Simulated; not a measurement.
A set of 12 reactions (hydrolysis), with CCSD(T)/CBS values in kJ/mol:

```json
{"reaction": "`[OH][Al]([SH])[Cl]` + H₂O → `[OH][Al]([OH])[SH]` + HCl", "ΔE": "32.9"}
{"reaction": "`NBO[SiH2]F` + H₂O → `O[SiH2]F` + `NBO`", "ΔE": "5.5"}
{"reaction": "`C/C(F)=C/N` + H₂O → `C/C(F)=C\\O` + NH₃", "ΔE": "35.8"}
{"reaction": "`CC(C)CC(=O)O` + H₂O → `CC(C)CO` + `O=CO`", "ΔE": "78.5"}
{"reaction": "`BSC(=C)Cl` + H₂O → `C=C(O)Cl` + `BS`", "ΔE": "22.9"}
{"reaction": "`CCCC(C)(C)CC` + H₂O → `CCC(C)(C)O` + `CCC`", "ΔE": "30.2"}
{"reaction": "`NBBr` + H₂O → `NBO` + HBr", "ΔE": "-28.2"}
{"reaction": "`C[SiH2][SiH2]S` + H₂O → `O[SiH2][SiH2]S` + CH₄", "ΔE": "-84.7"}
{"reaction": "`O=C=N[Si](F)(F)F` + H₂O → `O[Si](F)(F)F` + `N=C=O`", "ΔE": "-13.8"}
{"reaction": "`OB(F)[SiH2][SiH3]` + H₂O → `O[SiH3]` + `OB(F)[SiH3]`", "ΔE": "-72.2"}
{"reaction": "`C[C](C)(C)[Ge]([F])([F])[F]` + H₂O → `CC(C)(C)O` + `[F][GeH]([F])[F]`", "ΔE": "75.9"}
{"reaction": "`C[N](C)[Hf]([Cl])([N](C)C)[N](C)C` + H₂O → `C[N](C)[Hf]([OH])([Cl])[N](C)C` + `CNC`", "ΔE": "-52.8"}
```

Program: an electronic-structure code. Geometries: PBE0-D4/def2-TZVP. ΔE: electronic, gas phase. CCSD(T)/CBS is the MP2 limit (def2-TZVPP, def2-QZVPP) plus CCSD(T) − MP2 in def2-TZVPP, frozen cores. This one scheme is used for every species. Double bonds are as drawn, so ΔE can hold a change between cis and trans. Functionals use def2-TZVPP. B3LYP here is the variant with VWN-RPA as its local correlation; programs differ in this. Elements past krypton have def2 core potentials. For Br, Ge, Hf outer-core shells are correlated without core-valence functions, which leaves a few kJ/mol of doubt a bond. Scalar relativity is left out up to krypton. Each species was taken in one conformer, which may not be the lowest.

Question: Give the mean, mean absolute and largest difference (level minus CCSD(T)/CBS, kJ/mol) for: PBE-D4, r2SCAN-D4, B3LYP-D4, ωB97X-V, B2PLYP, r2SCAN, B3LYP, HF/def2-TZVPP, MP2/def2-TZVPP, CCSD(T)/def2-TZVPP, HF/def2-QZVPP, MP2/def2-QZVPP, HF/CBS(def2), MP2/CBS(def2). (Best estimate.)

Answer: The calculation gave: 
```tsv
level	mean	mean absolute	largest
PBE-D4	-2.8	6.8	19.1
r2SCAN-D4	-6.9	7.2	-14.8
B3LYP-D4	-7.0	7.0	-14.2
ωB97X-V	-8.1	8.1	-18.0
B2PLYP	-9.9	9.9	-18.3
r2SCAN	-8.6	8.6	-19.1
B3LYP	-14.4	14.4	-31.2
HF/def2-TZVPP	-18.9	18.9	-37.2
MP2/def2-TZVPP	0.3	2.9	-8.2
CCSD(T)/def2-TZVPP	-3.4	3.8	-8.2
HF/def2-QZVPP	-19.0	19.0	-38.6
MP2/def2-QZVPP	2.2	4.0	8.5
HF/CBS(def2)	-19.0	19.0	-38.8
MP2/CBS(def2)	3.7	5.0	9.8
```

The largest T1 diagnostic in the set is 0.018, for `N=C=O` (customary mark 0.02).

CCSD(T)/CBS is a level of theory with its own doubt, and the functionals carry their triple-zeta basis error, so these figures describe this set and don't rank the functionals.

Wall times of runs on species here (2 to 29 atoms): PBE0-D4/def2-TZVPP single point (36 runs), 0.2 to 11 s each on 2 to 11 threads, plus one NVIDIA H100 GPU for 6 of the runs; r2SCAN-D4/def2-TZVPP single point (36 runs), 0.45 to 16 s each on 2 to 11 threads, plus one NVIDIA H100 GPU for 6 of the runs; MP2/def2-QZVPP single point (26 runs), 4.3 to 50 s each on 2 to 11 threads, plus one NVIDIA H100 GPU for 6 of the runs; PBE0-D4/def2-TZVP vibrational analysis (23 runs), 0.8 s to 2.7 min each on 2 to 4 threads. They ran on various AMD EPYC, Arm Neoverse and Intel Xeon processors (where recorded). Some hosts and some GPUs were shared with other jobs. The program was a development build.
